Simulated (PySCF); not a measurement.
**Gas-phase basicity (−ΔG): calculation against experiment**

These are calculated values, ωB97X-D3(BJ)/def2-TZVP in PySCF (grid level 2) at geometries from PBE0-D3(BJ)/def2-SVP. Thermal corrections: PBE0-D3(BJ)/def2-SVP frequencies, unscaled, ideal gas at 298.15 K and 1 bar, quasi-RRHO entropy.

```jsonl
{"molecule": "Br (HBr)", "computed / kJ/mol": "564", "measured / kJ/mol": "558", "difference": "6"}
{"molecule": "trifluoromethanesulfonic acid, O=S(=O)(O)C(F)(F)F (CHF3O3S)", "computed / kJ/mol": "669", "measured / kJ/mol": "667", "difference": "2"}
{"molecule": "trifluoroacetic acid, O=C(O)C(F)(F)F (C2HF3O2)", "computed / kJ/mol": "685", "measured / kJ/mol": "681", "difference": "4"}
{"molecule": "phosphorous nitride, N#P (NP)", "computed / kJ/mol": "782", "measured / kJ/mol": "757", "difference": "25"}
{"molecule": "1-methoxypropane, CCCOC (C4H10O)", "computed / kJ/mol": "792", "measured / kJ/mol": "786", "difference": "7"}
{"molecule": "tetrahydrofuran, C1CCOC1 (C4H8O)", "computed / kJ/mol": "804", "measured / kJ/mol": "795", "difference": "9"}
{"molecule": "cyclopentadiene, C1=CCC=C1 (C5H6)", "computed / kJ/mol": "824", "measured / kJ/mol": "798", "difference": "26"}
{"molecule": "CC1=CCC1 (C5H8)", "computed / kJ/mol": "807", "measured / kJ/mol": "807", "difference": "0"}
{"molecule": "N-methylmethanimine, C=NC (C2H5N)", "computed / kJ/mol": "879", "measured / kJ/mol": "852", "difference": "27"}
{"molecule": "N,N-dimethylthioformamide, CN(C)C=S (C3H7NS)", "computed / kJ/mol": "890", "measured / kJ/mol": "876", "difference": "15"}
{"molecule": "2-methylallylamine, C=C(C)CN (C4H9N)", "computed / kJ/mol": "894", "measured / kJ/mol": "884", "difference": "11"}
```

Measured values: NIST Chemistry WebBook, evaluated or the median of agreeing entries. Evaluated proton affinities, basicities and acidities carry uncertainties of about 8 kJ/mol, some more. Mean signed difference 11.9 kJ/mol, mean absolute 11.9 kJ/mol, over these rows.

cyclopentadiene, N-methylmethanimine: the gap is larger than usual, and may come from another state, site, conformer or species, from the functional or basis, or from an outlying measurement.

Problem. What do calculation and experiment give for N,N-dimethylformamide, `CN(C)C=O` (C3H7NO)?

Solution. Computed 860 kJ/mol, measured 857 kJ/mol.

Differences come from unrounded values, so a last digit can differ from that of the printed terms.

Cost: 12 timed runs behind this (inputs of 2 to 15 atoms) needed 7.9 s to 33 min of wall time each (median 11 min), on one thread of various AMD EPYC, Arm Neoverse and Intel Xeon processors. The hosts were shared with other jobs.
